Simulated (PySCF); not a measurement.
**Where the electron goes**

Species: C2H10N2O2Si.
Numbering: `[CH3:1][NH:2][Si@@:3]([NH2:4])([OH:5])[O:6][CH3:7]` (hydrogens: H8, H9, H10 on C1; H11 on N2; H12, H13 on N4; H14 on O5; H15, H16, H17 on C7)

Cartesian coordinates in Å at the GFN2-xTB level; atoms count from 1:
```xyz
17
C2H10N2O2Si angstrom
C     -2.389   -0.498   -0.123
N     -0.976   -0.741   -0.301
Si     0.241    0.471   -0.126
N     -0.208    1.932   -0.936
O      0.480    0.813    1.452
O      1.647   -0.089   -0.722
C      2.483   -1.039   -0.125
H     -2.867   -0.114   -1.032
H     -2.893   -1.422    0.173
H     -2.523    0.241    0.663
H     -0.814   -1.435   -1.016
H      0.419    2.715   -0.844
H     -0.497    1.854   -1.897
H     -0.235    1.187    1.957
H      2.013   -2.025   -0.129
H      2.704   -0.761    0.906
H      3.409   -1.076   -0.701
```

Computed, not measured: TDDFT PBE0/def2-SVPD, vertical, gas phase, core orbitals frozen in the response in PySCF 2.14.0, density-fitted response routines. Note that the optimisation stopped short of convergence; the values belong to its last geometry.

Frontier orbitals with the atoms that hold most of them (Löwdin shares over 4%, at most four atoms; ? is withheld):

```json
{"orbital": "HOMO-3", "ε (eV)": "-8.77", "atoms": "O6 50%, C7 18%, H17 9%, Si3 6%"}
{"orbital": "HOMO-2", "ε (eV)": "-8.26", "atoms": "O6 55%, C7 15%, H15 8%, H16 5%"}
{"orbital": "HOMO-1", "ε (eV)": "-7.59", "atoms": "?"}
{"orbital": "HOMO", "ε (eV)": "-6.76", "atoms": "?"}
{"orbital": "LUMO", "ε (eV)": "?", "atoms": "Si3 26%, O5 13%, C1 10%, H14 8%"}
{"orbital": "LUMO+1", "ε (eV)": "1.15", "atoms": "O5 20%, H14 12%, O6 11%, C7 10%"}
{"orbital": "LUMO+2", "ε (eV)": "1.28", "atoms": "C7 14%, C1 12%, O5 12%, H8 10%"}
```

(1) Which atoms hold the HOMO-1, and with what shares?

(2) Which atoms hold the HOMO, and with what shares?

(3) What is the LUMO energy, and the HOMO–LUMO gap?

## Answers

(1) N4 (bonded to Si and 2 H) 68%; H13 (bonded to N) 7%; O6 (bonded to C and Si) 7%; Si3 (bonded to 2 N and 2 O) 7%.

(2) N2 (bonded to C, Si and H) 60%; C1 (bonded to N and 3 H) 13%; H8 (bonded to C) 6%; Si3 (bonded to 2 N and 2 O) 5%.

(3) ε(LUMO) = 0.21 eV; the gap is 6.97 eV (0.2561 hartree).

**Question.** The HOMO–LUMO gap is 6.97 eV. Where does the response calculation put the lowest singlet, and from which orbitals?

**Answer.** S1 is at 5.79 eV (f = 0.0045), 1.18 eV below the gap, made of HOMO→LUMO (95%). 

**Question.** One configuration dominates each of S1, S2, S3 and S6. Which, and how do the shares of the two leading atoms of either orbital change from the occupied to the empty one?

**Answer.** 
- S1 (5.79 eV, f 0.0045), HOMO→LUMO (95%): N2 60% → at most 8%, C1 13% → 10%, Si3 5% → 26%, O5 at most 6% → 13%
- S2 (6.61 eV, f 0.035), HOMO-1→LUMO (94%): N4 68% → at most 8%, H13 7% → at most 8%, Si3 7% → 26%, O5 at most 7% → 13%
- S3 (6.74 eV, f 0.0053), HOMO→LUMO+1 (80%): N2 60% → at most 11%, C1 13% → at most 11%, O5 at most 6% → 20%, H14 at most 6% → 12%
- S6 (7.41 eV, f 0.0035), HOMO-2→LUMO (90%): O6 55% → at most 8%, C7 15% → at most 8%, Si3 at most 6% → 26%, O5 at most 6% → 13%

Löwdin shares depend on the basis, the more so with diffuse functions.

One conformer stands for the species.

Without π bonds the low states are Rydberg-like; a valence basis with one diffuse set may place them up to an eV too high.

Run time: the TDDFT PBE0/def2-SVPD run behind this (17 atoms in its input) took 82 s of wall time on one thread of Arm Neoverse N1, with a peak memory of 0.92 GiB. The host was shared with other jobs, which can slow a run.
